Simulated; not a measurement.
Reaction (hydrogenolysis of a C–Si bond): `C[SiH](Cl)C#CO` + H₂ → `C#CO` + `C[SiH2]Cl`

Isolated molecules relaxed with PBE0-D4/def2-TZVP; ΔE leaves out vibrations. CBS: MP2 limit from def2 TZ/QZ plus the TZ coupled-cluster correction, frozen cores. This one scheme is used for every species. Functionals use def2-TZVPP. One conformer a species, not always the lowest.

`C[SiH](Cl)C#CO`:

Cartesian coordinates in Å:
```
C 0.696 0.215 1.828
Si -0.496 0.717 0.499
Cl -2.420 0.355 1.158
C -0.201 -0.208 -1.020
C -0.006 -0.835 -2.035
O 0.247 -1.550 -3.083
H 0.607 -0.853 2.035
H 0.498 0.767 2.749
H 1.720 0.422 1.509
H -0.427 2.170 0.216
H -0.217 -1.200 -3.855
```

H₂:

Cartesian coordinates in Å:
```
H -0.061 -0.344 0.132
H 0.061 0.344 -0.132
```

`C#CO`:

```xyz
5

C    -0.978   -0.473   -0.242
C     0.088   -0.075    0.131
O     1.247    0.301    0.590
H    -1.923   -0.822   -0.578
H     1.566    1.068    0.099
```

`C[SiH2]Cl`:

Z-matrix (Å, degrees):
```
C
Si 1 1.857
H 1 1.092 2 110.8
H 1 1.094 2 110.0 3 119.8
H 1 1.092 2 110.8 3 -120.4
Cl 2 2.062 1 109.6 3 60.1
H 2 1.483 1 111.6 3 178.7
H 2 1.483 1 111.5 3 -58.5
```

```tsv
level	ΔE (kJ/mol)
r2SCAN-D4	40.6
PBE0-D4	33.4
ωB97M-V	31.3
MP2/def2-TZVPP	42.1
SCS-MP2/def2-TZVPP	35.0
CCSD(T)/def2-TZVPP	32.3
HF/def2-QZVPP	10.7
MP2/def2-QZVPP	42.8
```

**Question.** What does CCSD(T)/CBS give? (Best estimate.)

**Answer.** The program gave: +33.6 kJ/mol. The listed levels differ from it by 7.0, -0.2, -2.3, 8.5, 1.4, -1.3, -22.9, 9.2 kJ/mol.

Largest T1 diagnostic among the species: 0.013.

From PBE to PBE0 (25 % exact exchange), in def2-TZVPP and without D4, ΔE moves by −3.5 kJ/mol. The D4 term adds +10.1 kJ/mol with B3LYP and +5.8 kJ/mol with PBE0; it sums over pairs of atoms, weighted by their polarisabilities, and B3LYP, whose exchange is more repulsive, gets the larger term. In def2-TZVPP, CCSD(T) changes the Hartree–Fock value by +21.4 kJ/mol (the triples alone add +5.9 kJ/mol) and MP2 changes it by +31.2 kJ/mol.

B3LYP here is the variant with VWN-RPA as its local correlation; programs differ in this.

CCSD(T)/CBS has its own doubt, a few kJ/mol and more with outer-core shells, so smaller differences from it don't rank the levels.

Wall times of runs on species here (2 to 11 atoms): B97M-V/def2-TZVPP single point (3 runs), 0.15 to 9.5 s each; r2SCAN-D4/def2-TZVPP single point (4 runs), 0.2 to 6 s each; wB97M-V/def2-TZVPP single point (4 runs), 0.15 to 14 s each; PBE0-D4/def2-TZVP relaxation (4 runs), 0.15 to 34 s each; CCSD(T)/def2-QZVPP single point (2 runs), 0.15 to 33 s each; MP2/def2-QZVPP single point (2 runs), 19 to 27 s each. They ran on 2 to 4 threads of Arm Neoverse V1 or Arm Neoverse V2 (where recorded). Some hosts were shared, so the times are rough. The program was a development build.
